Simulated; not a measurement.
## Nudged elastic band run: H₂C₁₈S

Input file:

```yaml
crystal:
  lattice:
    - [7.398, 0.0, 0.0]
    - [-3.699, 6.406856, 0.0]
    - [0.0, 0.0, 12.0]
  atoms:
    - { symbol: C, position: [0.00162954, 0.00772655, 0.06574395] }
    - { symbol: C, position: [0.2252689, 0.12067431, 0.06576058] }
    - { symbol: C, position: [0.00160885, 0.34100888, 0.06564011] }
    - { symbol: C, position: [0.22519184, 0.45393436, 0.06577544] }
    - { symbol: C, position: [0.00159772, 0.67427753, 0.06589744] }
    - { symbol: C, position: [0.22522728, 0.78730497, 0.06582538] }
    - { symbol: C, position: [0.33501862, 0.0077191, 0.06568065] }
    - { symbol: C, position: [0.55859172, 0.12067307, 0.06545016] }
    - { symbol: C, position: [0.33496541, 0.34100231, 0.06575543] }
    - { symbol: C, position: [0.5585897, 0.45392861, 0.06576009] }
    - { symbol: C, position: [0.33494804, 0.67434733, 0.06575768] }
    - { symbol: C, position: [0.5585927, 0.78735909, 0.06552288] }
    - { symbol: C, position: [0.66829445, 0.00773426, 0.06527183] }
    - { symbol: C, position: [0.89189392, 0.12068573, 0.06544141] }
    - { symbol: C, position: [0.66829815, 0.34099792, 0.06566484] }
    - { symbol: C, position: [0.89186297, 0.45393228, 0.06574774] }
    - { symbol: C, position: [0.66828268, 0.67430628, 0.06574048] }
    - { symbol: C, position: [0.89188682, 0.78726035, 0.06587522] }
    - { symbol: S, position: [0.71208185, 0.02542244, 0.3823248] }
    - { symbol: H, position: [0.54340413, -0.12467624, 0.32771328] }
    - { symbol: H, position: [0.84100539, -0.01945574, 0.32348339] }
basis:
  ecutwfc: 420.0
kpoints:
  mp_grid: { grid: [2, 2, 1] }
hamiltonian:
  xc: pbesol
scf:
  occupations: { method: gaussian, width: 0.05 }
  lower_state_search: "off"
neb:
  images: 3
  f_tol: 0.05
  initial_path: linear
  max_iterations: 27
  optimiser: fire
  final_atoms:
    - { symbol: C, position: [0.00159772, 0.00761086, 0.06589744] }
    - { symbol: C, position: [0.22522728, 0.1206383, 0.06582538] }
    - { symbol: C, position: [0.00162954, 0.34105988, 0.06574395] }
    - { symbol: C, position: [0.2252689, 0.45400764, 0.06576058] }
    - { symbol: C, position: [0.00160885, 0.67434221, 0.06564011] }
    - { symbol: C, position: [0.22519184, 0.78726769, 0.06577544] }
    - { symbol: C, position: [0.33494804, 0.00768066, 0.06575768] }
    - { symbol: C, position: [0.5585927, 0.12069242, 0.06552288] }
    - { symbol: C, position: [0.33501862, 0.34105243, 0.06568065] }
    - { symbol: C, position: [0.55859172, 0.4540064, 0.06545016] }
    - { symbol: C, position: [0.33496541, 0.67433564, 0.06575543] }
    - { symbol: C, position: [0.5585897, 0.78726194, 0.06576009] }
    - { symbol: C, position: [0.66828268, 0.00763961, 0.06574048] }
    - { symbol: C, position: [0.89188682, 0.12059368, 0.06587522] }
    - { symbol: C, position: [0.66829445, 0.34106759, 0.06527183] }
    - { symbol: C, position: [0.89189392, 0.45401906, 0.06544141] }
    - { symbol: C, position: [0.66829815, 0.67433125, 0.06566484] }
    - { symbol: C, position: [0.89186297, 0.78726561, 0.06574774] }
    - { symbol: S, position: [0.71208185, 0.35875577, 0.3823248] }
    - { symbol: H, position: [0.54340413, 0.20865709, 0.32771328] }
    - { symbol: H, position: [0.84100539, 0.31387759, 0.32348339] }
  order_check: true
```

Launched with:

```bash
$ dft run input.yaml --threads 1 --pin off --max-ram 3072MiB --backend cpu --events-out ev --progress --plain --runs-dir out
```

Output, in part (warnings, iteration lines):

```
NEB end point (image 0): max|allowed force component| = 1.343e-2 eV/Å (the criterion of neb.relax_end_points is 1.000e-2)
NEB end point (image 4): max|allowed force component| = 1.343e-2 eV/Å (the criterion of neb.relax_end_points is 1.000e-2)
NEB iter   1: max|band force component| = 1.797e-2 eV/Å  barrier→ = 0.0001 eV  barrier← = 0.0001 eV  CI = image 1  CI's point: of a kind that is not told: the force calls were inconclusive, a negative curvature could not be distinguished from the path's own, the only one lies far off the path, or fixed occupations may fill a level only in part  Δτ_max = 0.0000 Å  (347 SCF iters)
```

The forces met the threshold. The top lies less than 8 meV above the higher end, about what the thresholds resolve: that end is a shoulder or a very shallow well. By the program's own check the climbing image is of a kind that is not told: the force calls were inconclusive, a negative curvature could not be distinguished from the path's own, the only one lies far off the path, or fixed occupations may fill a level only in part (lowest curvatures found: -0.03 and -0.00 eV/Å²). Limits of this set-up: coarse k mesh, slab without dipole correction, no dispersion correction for a molecule that may bind weakly.

Final band:

```tsv
image	path coordinate (Å)	energy (eV)
0	0.00	0.000
1	0.99	0.000
2	1.98	-0.001
3	2.97	-0.001
4	3.95	0.000
```

Run time: 5.4 min on 1 CPU thread of a shared host.
